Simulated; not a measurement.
Computed with an electronic-structure code on PBE0-D4/def2-TZVP structures; ΔE is electronic, products minus reactants. CCSD(T)/CBS is the MP2 limit (def2-TZVPP, def2-QZVPP) plus CCSD(T) − MP2 in def2-TZVPP, frozen cores. This one scheme is used for every species. Functionals use def2-TZVPP. HSE06 is defined as in plane-wave codes. Each species was taken in one conformer, which may not be the lowest.

Reaction (ligand exchange at the Al–C bond): `C#[C][AlH][OH]` + `BO` → `B[O][AlH][OH]` + `C#C`

`C#[C][AlH][OH]`:

Cartesian coordinates in Å:
```
C -0.080 -0.647 -2.026
C 0.110 -0.406 -0.855
Al 0.425 -0.039 0.989
O -0.524 1.115 1.780
H -0.246 -0.860 -3.058
H 1.537 -0.766 1.824
H -1.222 1.604 1.348
```

`BO`:

Z-matrix (Å, degrees):
```
B
O 1 1.348
H 1 1.196 2 116.8
H 1 1.202 2 120.7 3 -180.0
H 2 0.961 1 113.5 3 180.0
```

`B[O][AlH][OH]`:

Cartesian coordinates in Å:
```
B 1.420 0.738 0.858
O 0.519 0.110 0.102
Al -0.595 -0.694 -0.870
O -2.247 -0.567 -0.561
H 1.767 1.854 0.567
H 1.874 0.183 1.827
H -0.100 -1.566 -2.070
H -2.639 -0.059 0.146
```

`C#C`:

Cartesian coordinates in Å:
```
C 0.520 0.184 -0.234
C -0.520 -0.184 0.234
H 1.444 0.511 -0.649
H -1.444 -0.511 0.649
```

Task: Is it downhill or uphill in electronic energy at CCSD(T)/CBS, and by how much? (Best estimate.)

Result: the program gave: Downhill: ΔE = -73.7 kJ/mol.

Task: What do these levels give: HSE06-D4, PBE0, r2SCANh, LC-ωPBE, CCSD/def2-TZVPP, CCSD(T)/def2-TZVPP? (An estimate is asked.)

Result: the program gave: HSE06-D4 -67.4, PBE0 -67.8, r2SCANh -73.2, LC-ωPBE -74.7, CCSD/def2-TZVPP -74.9, CCSD(T)/def2-TZVPP -71.9 kJ/mol.

Largest T1 diagnostic among the species: 0.014.

In def2-TZVPP, CCSD(T) changes the Hartree–Fock value by +11.7 kJ/mol (the triples alone add +3.0 kJ/mol) and MP2 changes it by +10.7 kJ/mol. Leaving LDA and LC-ωPBE aside and taking each functional with its dispersion term where it has one, the values, not all of them listed here, spread over 18.7 kJ/mol, from BHLYP-D4 to revPBE-D4. LDA lies −6.2 kJ/mol from PBE without D4. From BLYP to BHLYP (50 % exact exchange), in def2-TZVPP and without D4, ΔE moves by −7.5 kJ/mol.

Wall-clock times of runs on species here (4 to 8 atoms): HSE06-D4/def2-TZVPP single point, 0.86 s; PBE-D4/def2-TZVPP single point (4 runs), 0.4 to 3.4 s each; BHLYP-D4/def2-TZVPP single point (4 runs), 0.4 to 3.8 s each; PBE0-D4/def2-TZVP relaxation (4 runs), 2.4 to 27 s each; CCSD(T)/def2-TZVPP single point (4 runs), 1.1 to 45 s each; PBE0-D4/def2-TZVP vibrational analysis (4 runs), 6 s to 2.4 min each. They ran on 2 threads of Intel Xeon Platinum 8259CL (where recorded). Some hosts were shared, and the program was a development build.
